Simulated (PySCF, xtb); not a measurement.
Sn(H)(F)2(OMe) (CH₄F₂OSn), SMILES C[O][SnH]([F])[F]. Other conformers were not sampled.

Harmonic wavenumbers (cm⁻¹) from GFN2-xTB (xtb) at its own minimum, in rising order: 43, 89, 100, 117, 164, 247, 320, 357, 394, 431, 440, 1002, 1121, 1131, 1399, 1449, 1455, 1463, 2949, 2958, 2980.

### Question
What does PBE-D3(BJ)/def2-SVP run with PySCF give at its own minimum? (Estimate from the structure and the level; the computed values follow.)

### Answer
30, 109, 110, 168, 180, 259, 500, 516, 553, 611, 620, 1057, 1126, 1141, 1410, 1410, 1429, 1913, 2923, 3001, 3035. Paired by order, the mean absolute difference is 81 cm⁻¹ and the zero-point energies are 29.5 and 31.6 kcal/mol.
